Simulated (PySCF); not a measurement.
A geometry optimisation, step by step.

Compound: CH7B2P.
Bonds: B1–C2, C2–B3, B3–P4. Hydrogens: H5, H6 on B1; H7, H8 on C2; H9 on B3; H10, H11 on P4.

Method: PBE0-D3(BJ)/def2-SVP geometry optimisation, gas phase in PySCF 2.14.0; density fitting, grid level 1; the optimiser is geomeTRIC in internal coordinates, started from a GFN2-xTB structure with every atom displaced at random (about 0.01 Å). The frame can shift and turn from step to step; on so coarse a grid that alone can change the energy by a few meV, and forces under 0.02 eV/Å are noise.

Step 0: E = -11779.9581 eV, largest atomic force 1.911 eV/Å
```
atom  x, y, z in Å  |  force x, y, z in eV/Å
B1     -1.719    0.486   -0.370   -0.052   0.043   0.221
C2     -0.734   -0.448    0.348    0.616   0.710   0.387
B3      0.556   -0.423   -0.540    0.327   1.002   1.595
P4      2.038    0.728   -0.150   -1.595   0.722  -0.320
H5     -1.859    1.614   -0.031    0.025   0.594   0.222
H6     -2.363    0.130   -1.290   -0.359  -0.352  -0.681
H7     -0.526   -0.128    1.375    0.080   0.172   0.106
H8     -1.106   -1.455    0.351   -0.381  -1.057  -0.259
H9      0.617   -1.023   -1.515    0.044  -0.881  -1.521
H10     3.062   -0.125   -0.390    1.328  -1.035  -0.477
H11     2.073    0.618    1.237   -0.035   0.083   0.728
```

Step 1: E = -11780.1428 eV, largest atomic force 0.464 eV/Å
```
atom  x, y, z in Å  |  force x, y, z in eV/Å
B1     -1.597    0.562   -0.487    0.048   0.038  -0.057
C2     -0.639   -0.379    0.298   -0.056  -0.157   0.055
B3      0.704   -0.442   -0.509   -0.070  -0.163  -0.315
P4      2.205    0.617   -0.090    0.321  -0.307   0.134
H5     -1.719    1.721   -0.161   -0.012   0.008   0.026
H6     -2.203    0.176   -1.459    0.022  -0.048  -0.021
H7     -0.476   -0.043    1.330   -0.005   0.018   0.078
H8     -1.045   -1.411    0.259    0.049   0.138  -0.012
H9      0.762   -1.072   -1.555   -0.020   0.149   0.212
H10     3.284   -0.296   -0.367   -0.300   0.278   0.060
H11     2.227    0.545    1.338    0.023   0.045  -0.159
```

Step 2: E = -11780.1540 eV, largest atomic force 0.131 eV/Å
```
atom  x, y, z in Å  |  force x, y, z in eV/Å
B1     -1.587    0.562   -0.491    0.003   0.012  -0.063
C2     -0.644   -0.381    0.310    0.011   0.009   0.130
B3      0.696   -0.443   -0.501   -0.014  -0.011  -0.101
P4      2.205    0.610   -0.086    0.014  -0.123   0.021
H5     -1.726    1.720   -0.168    0.001  -0.012   0.025
H6     -2.169    0.167   -1.475    0.024  -0.016  -0.016
H7     -0.491   -0.050    1.347    0.001  -0.005  -0.011
H8     -1.052   -1.408    0.259   -0.004   0.016  -0.009
H9      0.744   -1.055   -1.547    0.002   0.041   0.040
H10     3.272   -0.283   -0.386   -0.046   0.064   0.000
H11     2.255    0.539    1.334    0.008   0.025  -0.015
```

Step 3: E = -11780.1577 eV, largest atomic force 0.091 eV/Å
```
atom  x, y, z in Å  |  force x, y, z in eV/Å
B1     -1.577    0.559   -0.496    0.012   0.006  -0.019
C2     -0.648   -0.381    0.325    0.009   0.034   0.076
B3      0.686   -0.446   -0.496    0.000   0.050   0.032
P4      2.196    0.602   -0.083   -0.090  -0.005  -0.012
H5     -1.723    1.715   -0.169   -0.023  -0.004  -0.002
H6     -2.129    0.161   -1.496    0.023   0.005  -0.001
H7     -0.499   -0.051    1.363    0.006  -0.004  -0.031
H8     -1.060   -1.404    0.268   -0.018  -0.036   0.002
H9      0.724   -1.043   -1.546    0.004  -0.016  -0.046
H10     3.264   -0.268   -0.410    0.076  -0.038  -0.025
H11     2.271    0.533    1.333    0.002   0.007   0.026
```

Step 4: E = -11780.1592 eV, largest atomic force 0.099 eV/Å
```
atom  x, y, z in Å  |  force x, y, z in eV/Å
B1     -1.570    0.559   -0.498   -0.010  -0.029  -0.017
C2     -0.654   -0.378    0.341    0.015   0.071   0.027
B3      0.676   -0.441   -0.486    0.010   0.019   0.051
P4      2.195    0.592   -0.081   -0.091   0.040   0.001
H5     -1.745    1.713   -0.177   -0.004  -0.010   0.015
H6     -2.085    0.153   -1.514    0.008   0.015  -0.010
H7     -0.511   -0.051    1.380    0.013   0.000  -0.013
H8     -1.066   -1.401    0.276   -0.014  -0.026   0.006
H9      0.704   -1.026   -1.543    0.002  -0.027  -0.062
H10     3.265   -0.263   -0.435    0.068  -0.054  -0.022
H11     2.295    0.521    1.333    0.003   0.001   0.025
```

Step 5: E = -11780.1600 eV, largest atomic force 0.042 eV/Å
```
atom  x, y, z in Å  |  force x, y, z in eV/Å
B1     -1.567    0.558   -0.500   -0.002  -0.017   0.018
C2     -0.654   -0.373    0.348   -0.001   0.027  -0.033
B3      0.671   -0.444   -0.486    0.004  -0.001   0.038
P4      2.189    0.586   -0.080   -0.006   0.022  -0.011
H5     -1.753    1.708   -0.174   -0.014   0.000  -0.001
H6     -2.064    0.153   -1.526    0.005   0.011  -0.004
H7     -0.508   -0.043    1.386    0.007   0.003  -0.005
H8     -1.068   -1.397    0.286   -0.006  -0.012   0.011
H9      0.693   -1.023   -1.548   -0.003  -0.009  -0.018
H10     3.266   -0.261   -0.446    0.020  -0.017  -0.002
H11     2.298    0.514    1.334   -0.003  -0.007   0.006
```

Step 6: E = -11780.1604 eV, largest atomic force 0.038 eV/Å
```
atom  x, y, z in Å  |  force x, y, z in eV/Å
B1     -1.571    0.557   -0.500   -0.003  -0.007   0.019
C2     -0.654   -0.368    0.349    0.011   0.014  -0.034
B3      0.672   -0.440   -0.485   -0.003  -0.032  -0.005
P4      2.195    0.582   -0.081    0.025   0.005   0.002
H5     -1.772    1.704   -0.170   -0.011   0.002  -0.001
H6     -2.059    0.153   -1.531    0.004   0.004  -0.003
H7     -0.508   -0.036    1.386    0.000   0.005   0.005
H8     -1.066   -1.393    0.290    0.002   0.003   0.007
H9      0.691   -1.021   -1.547   -0.004   0.006   0.008
H10     3.270   -0.270   -0.448   -0.019   0.005   0.007
H11     2.304    0.509    1.334   -0.001  -0.004  -0.005
```

Step 7: E = -11780.1608 eV, largest atomic force 0.063 eV/Å
```
atom  x, y, z in Å  |  force x, y, z in eV/Å
B1     -1.578    0.559   -0.499   -0.015  -0.004  -0.001
C2     -0.649   -0.355    0.349    0.015   0.002  -0.019
B3      0.674   -0.438   -0.488   -0.012  -0.036  -0.036
P4      2.204    0.574   -0.083    0.061  -0.015   0.004
H5     -1.806    1.699   -0.165    0.004  -0.002   0.009
H6     -2.053    0.152   -1.535    0.001  -0.007  -0.006
H7     -0.499   -0.018    1.383   -0.004   0.001   0.013
H8     -1.059   -1.383    0.298    0.001   0.018   0.001
H9      0.688   -1.020   -1.551   -0.005   0.019   0.039
H10     3.274   -0.289   -0.447   -0.043   0.027   0.014
H11     2.309    0.497    1.333   -0.002  -0.002  -0.016
```

Step 8: E = -11780.1611 eV, largest atomic force 0.055 eV/Å
```
atom  x, y, z in Å  |  force x, y, z in eV/Å
B1     -1.588    0.558   -0.499   -0.013   0.013  -0.004
C2     -0.646   -0.340    0.349    0.033  -0.004   0.000
B3      0.676   -0.432   -0.488   -0.014  -0.035  -0.041
P4      2.218    0.564   -0.085    0.037  -0.010   0.010
H5     -1.844    1.690   -0.157    0.002   0.001   0.001
H6     -2.047    0.150   -1.542    0.002  -0.011   0.002
H7     -0.496    0.001    1.382   -0.011   0.000   0.009
H8     -1.051   -1.370    0.306    0.001   0.012  -0.004
H9      0.683   -1.015   -1.551   -0.003   0.016   0.029
H10     3.276   -0.313   -0.449   -0.035   0.018   0.008
H11     2.322    0.484    1.330    0.000   0.000  -0.011
```

Step 9: E = -11780.1612 eV, largest atomic force 0.025 eV/Å
```
atom  x, y, z in Å  |  force x, y, z in eV/Å
B1     -1.594    0.559   -0.499   -0.011   0.006  -0.009
C2     -0.641   -0.329    0.350    0.023   0.001   0.010
B3      0.678   -0.428   -0.490   -0.008  -0.009  -0.012
P4      2.228    0.558   -0.087    0.010   0.000   0.002
H5     -1.868    1.686   -0.155    0.005   0.000   0.001
H6     -2.044    0.145   -1.542    0.000  -0.008   0.003
H7     -0.491    0.016    1.382   -0.006  -0.001   0.003
H8     -1.045   -1.360    0.312   -0.003   0.003  -0.004
H9      0.679   -1.010   -1.552   -0.001   0.005   0.008
H10     3.275   -0.330   -0.451   -0.008   0.002   0.001
H11     2.329    0.471    1.328    0.000   0.000  -0.003
```

**Question.** Summarise the path.

**Answer.** The energy falls by 19.59 kJ/mol from step 0 to step 9; nine tenths of that is first reached at step 1. It falls at every step. The largest force goes from 1.911 to 0.025 eV/Å. Among the bonds P4–H10 changes most (a near tie, within 0.001 Å, with another), from 1.354 to 1.420 Å; the atoms move by 0.134 Å rms after alignment.

**Question.** Follow the three bonds and two angles with the largest change from start to end.

**Answer.** 
| step | E above end (kJ/mol) | largest force (eV/Å) | P4–H10 (Å) | B3–H9 (Å) | B3–P4 (Å) | B3–C2–H8 (°) | B3–P4–H11 (°) |
| --- | --- | --- | --- | --- | --- | --- | --- |
| 0 | 19.59 | 1.911 | 1.354 | 1.146 | 1.916 | 107.5 | 100.1 |
| 1 | 1.78 | 0.464 | 1.440 | 1.222 | 1.883 | 105.0 | 101.9 |
| 2 | 0.69 | 0.131 | 1.424 | 1.213 | 1.886 | 104.8 | 102.7 |
| 3 | 0.34 | 0.091 | 1.416 | 1.209 | 1.884 | 104.6 | 103.5 |
| 4 | 0.19 | 0.099 | 1.415 | 1.208 | 1.881 | 104.4 | 104.1 |
| 5 | 0.11 | 0.042 | 1.418 | 1.210 | 1.879 | 104.2 | 104.5 |
| 6 | 0.07 | 0.038 | 1.420 | 1.211 | 1.878 | 104.1 | 104.4 |
| 7 | 0.04 | 0.063 | 1.421 | 1.212 | 1.879 | 103.8 | 104.3 |
| 8 | 0.01 | 0.055 | 1.421 | 1.212 | 1.880 | 103.5 | 104.1 |
| 9 | 0.00 | 0.025 | 1.420 | 1.211 | 1.881 | 103.3 | 103.9 |

What follows is the cost of the whole optimisation. Hardware: Intel Xeon 6975P-C, one thread, on a shared host. Cost: 18 s of wall time, 0.39 GiB resident at most.
